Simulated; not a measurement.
All-electron atom: Fm3+ in [Rn] 5f11 (the NIST ground configuration).

Method: scalar-relativistic Kohn-Sham, MS2 meta-GGA, spin-polarised, spherical densities, finite nucleus; open shells are filled with parallel spins first (spin-orbit coupling, left out, can overturn this in heavy ions); meta-GGA in the generalised Kohn-Sham scheme; Fermi nuclear charge, rms radius 5.89 fm (estimated from 0.836 A^(1/3) + 0.57 fm); computed with a radial shooting solver on a logarithmic mesh with Libxc functionals.

Energy parts (hartree):
part                       energy
total                 -34690.5905
kinetic                42389.8923
electron-nucleus      -89186.0990
Hartree                12652.8580
exchange-correlation    -547.2418

Orbitals (lengths in bohr, moments of r in powers of bohr; r(90%) holds 90 % of the orbital's charge):
| orbital | occ. | eigenvalue (hartree) | <r> | r(90%) | <r^2> |
|---|---|---|---|---|---|
| 1s down | 1 | -5242.993 | 0.01200 | 0.0224 | 0.0002049 |
| 1s up | 1 | -5242.993 | 0.01200 | 0.0224 | 0.0002049 |
| 2s up | 1 | -1014.582 | 0.05029 | 0.0789 | 0.003024 |
| 2s down | 1 | -1014.582 | 0.05029 | 0.0789 | 0.003024 |
| 2p up | 3 | -815.4515 | 0.04811 | 0.0789 | 0.002844 |
| 2p down | 3 | -815.4507 | 0.04811 | 0.0789 | 0.002844 |
| 3s up | 1 | -263.8404 | 0.1301 | 0.191 | 0.01940 |
| 3s down | 1 | -263.8287 | 0.1301 | 0.191 | 0.01940 |
| 3p up | 3 | -209.5323 | 0.1363 | 0.204 | 0.02160 |
| 3p down | 3 | -209.5178 | 0.1363 | 0.204 | 0.02160 |
| 3d up | 5 | -168.3420 | 0.1247 | 0.193 | 0.01815 |
| 3d down | 5 | -168.3292 | 0.1247 | 0.193 | 0.01815 |
| 4s up | 1 | -71.31579 | 0.2792 | 0.399 | 0.08795 |
| 4s down | 1 | -71.30778 | 0.2793 | 0.399 | 0.08796 |
| 4p up | 3 | -53.61894 | 0.3044 | 0.439 | 0.1052 |
| 4p down | 3 | -53.61211 | 0.3044 | 0.439 | 0.1052 |
| 4d up | 5 | -37.88096 | 0.3148 | 0.464 | 0.1138 |
| 4d down | 5 | -37.87119 | 0.3147 | 0.464 | 0.1138 |
| 4f up | 7 | -22.00268 | 0.3047 | 0.467 | 0.1078 |
| 4f down | 7 | -21.98558 | 0.3047 | 0.467 | 0.1078 |
| 5s up | 1 | -17.22030 | 0.5676 | 0.799 | 0.3598 |
| 5s down | 1 | -17.16827 | 0.5670 | 0.798 | 0.3592 |
| 5p up | 3 | -11.58232 | 0.6432 | 0.912 | 0.4639 |
| 5p down | 3 | -11.51793 | 0.6425 | 0.911 | 0.4631 |
| 5d up | 5 | -6.20298 | 0.7418 | 1.08 | 0.6243 |
| 5d down | 5 | -6.13028 | 0.7414 | 1.08 | 0.6239 |
| 6s up | 1 | -3.29945 | 1.239 | 1.76 | 1.713 |
| 6s down | 1 | -3.24358 | 1.244 | 1.77 | 1.727 |
| 6p up | 3 | -1.97038 | 1.544 | 2.22 | 2.675 |
| 6p down | 3 | -1.93045 | 1.555 | 2.24 | 2.714 |
| 5f up | 7 | -1.31137 | 1.056 | 1.67 | 1.344 |
| 5f down | 4 | -1.24353 | 1.067 | 1.70 | 1.381 |

The highest occupied level is 5f down at -33.838 eV. The density falls to 0.001 e/bohr^3 at r = 3.30 bohr. Spin moment in Bohr magnetons: 3. The spin density at the nucleus is -8.49 e/bohr^3 (1s 0.01, 2s -2.52, 3s -21.05, 4s 19.27, 5s -48.23, 6s 44.02). The electron density at the nucleus is 1.367e+07 e/bohr^3 (large components only). For comparison, the ionisation energy in NIST's Atomic Spectra Database is 39.3 eV (semi-empirical). In exact Kohn-Sham theory the highest level is minus the ionisation energy, but local and semilocal functionals leave it too shallow, through self-interaction and a potential that decays too fast; potentials with the right tail come closer. Summed over all electrons, <r^2> = 48.10 bohr^2, which gives a Langevin (diamagnetic) susceptibility term of -38.1 x 10^-6 cm^3/mol.

Timing: the run behind this took 0.29 s on one thread (processor not recorded).
